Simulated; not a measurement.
The gradient vanishes at this geometry of [Re(O)H4]+ (point group Cs).

```xyz
6

Re    -0.2932     0.1254     0.0000
H      0.6030    -0.1175     1.3535
H      0.6030    -0.1175    -1.3535
H      1.3538    -0.0841     0.0000
H     -1.2317     1.5477     0.0000
O     -1.0348    -1.3540     0.0000
```
Charge +1, spin multiplicity 1.

Minimum or saddle, according to PBE/def2-TZVP with def2 ECPs, restricted?

First-order saddle, 124i cm⁻¹. Harmonic wavenumbers (cm⁻¹): 124i, 612, 740, 812, 852, 858, 1029, 1105, 2000, 2073, 2148, 2154. The lowest imaginary mode moves mainly H5, H2, H3. Stepping along it and relaxing lowers the energy by 11.37 kJ/mol: the bonds are kept, in a shape that is five-coordinate with largest angles of 131° and 118° (that point against this one: sorted bond angles differing by up to 48°), and the point group is then Cs (minimum). Spin–orbit coupling is left out, which matters for heavy atoms.
